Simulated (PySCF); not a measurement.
Constitutional and geometric isomers with formula C2H6OSi. Gas-phase values, no solvent. One relaxed conformer stands for each flexible species; it need not be the lowest. Strings in code marks are SMILES.

The HOMO–LUMO gap from two functionals at the same geometries (B3LYP-D3(BJ)/def2-TZVP), both in PySCF: PBE-D3(BJ)/def2-TZVP and B3LYP-D3(BJ)/def2-TZVP. B3LYP has the VWN-RPA correlation part, as in Gaussian. 

```json
[
 {"species": "`C=[SiH]CO` (C–Si–C–O torsion -4°, Si–C–O–H torsion -49°)", "B3LYP-D3(BJ)/def2-TZVP (eV)": "5.15"},
 {"species": "`O(C)C=[SiH2]` (C–O–C–Si torsion 0°)", "B3LYP-D3(BJ)/def2-TZVP (eV)": "4.59"},
 {"species": "`C[Si](=O)C`", "B3LYP-D3(BJ)/def2-TZVP (eV)": "6.20"},
 {"species": "`O[C@@H]1C[SiH2]1` (H–O–C–Si torsion 142°)", "B3LYP-D3(BJ)/def2-TZVP (eV)": "6.61"},
 {"species": "`C=CO[SiH3]` (C–C–O–Si torsion 180°)", "B3LYP-D3(BJ)/def2-TZVP (eV)": "6.66"},
 {"species": "`C[C@@H]1O[SiH2]1`", "B3LYP-D3(BJ)/def2-TZVP (eV)": "6.46"},
 {"species": "`C=C(O)[SiH3]` (Si–C–O–H torsion 0°)", "B3LYP-D3(BJ)/def2-TZVP (eV)": "6.46"},
 {"species": "`C1OC[SiH2]1`", "B3LYP-D3(BJ)/def2-TZVP (eV)": "6.76"},
 {"species": "`OC(C)=[SiH2]` (Si–C–O–H torsion 17°)", "B3LYP-D3(BJ)/def2-TZVP (eV)": "3.89"},
 {"species": "`C=[Si](C)O` (C–Si–O–H torsion 0°)", "B3LYP-D3(BJ)/def2-TZVP (eV)": "5.61"}
]
```

Problem. What does PBE-D3(BJ)/def2-TZVP give for each?

Solution. 
- `C=[SiH]CO` (C–Si–C–O torsion -4°, Si–C–O–H torsion -49°): 3.73
- `O(C)C=[SiH2]` (C–O–C–Si torsion 0°): 3.23
- `C[Si](=O)C`: 4.27
- `O[C@@H]1C[SiH2]1` (H–O–C–Si torsion 142°): 5.05
- `C=CO[SiH3]` (C–C–O–Si torsion 180°): 5.04
- `C[C@@H]1O[SiH2]1`: 4.84
- `C=C(O)[SiH3]` (Si–C–O–H torsion 0°): 4.75
- `C1OC[SiH2]1`: 4.83
- `OC(C)=[SiH2]` (Si–C–O–H torsion 17°): 2.59
- `C=[Si](C)O` (C–Si–O–H torsion 0°): 4.22
Over these rows, drawn at random from the members with no instability flagged (it was tested for open shells, ions and some series alone), PBE minus B3LYP-D3(BJ): mean -1.58 eV, from -1.93 eV to -1.30 eV.
